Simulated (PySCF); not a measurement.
GaH2, SMILES [GaH2-] (connectivity only; charge and spin as stated), charge -1, multiplicity 1. Atoms are numbered in the order given.

```xyz
3

Ga     0.0000     0.0000    -0.0718
H      0.0000     1.2356     1.1124
H      0.0000    -1.2356     1.1124
```
Charge -1, spin multiplicity 1.

Coordinates come from a PBE0-D3(BJ)/def2-TZVPD optimisation.

These are HF/def2-TZVPD run with PySCF values and carry that method's errors.

ESP charges are fitted to the potential on shells at 1.4 to 2.0 van der Waals radii. Atomic charges (e):

| atom | IAO | meta-Löwdin | ESP fit |
|---|---|---|---|
| Ga1 | -0.46 | -0.53 | -0.72 |
| H2 | -0.27 | -0.23 | -0.14 |
| H3 | -0.27 | -0.23 | -0.14 |
